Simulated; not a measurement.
The gradient vanishes at this geometry of Al(Me)(OH) (point group Cs).

```xyz
7

Al     1.0598    -0.5558     0.3028
C     -0.0005     0.8332    -0.6074
H     -0.5763     1.3969     0.1312
H     -0.7076     0.3616    -1.2948
H      0.6132     1.5332    -1.1724
O      0.2748    -1.7358     1.2388
H     -0.6634    -1.8335     1.4019
```
Charge 0, spin multiplicity 2.

Question: A frequency calculation with CAM-B3LYP/def2-TZVP, unrestricted follows. What does it show?

Answer: Minimum. Harmonic wavenumbers (cm⁻¹): 49, 193, 306, 504, 578, 592 (the lowest ones). Another start of this set ends 1.55 kcal/mol lower at this level (same bonds; that end against this one: another conformation, C–Al–O–H torsions 180° against 0°; Cs). At this point <S²> = 0.75.
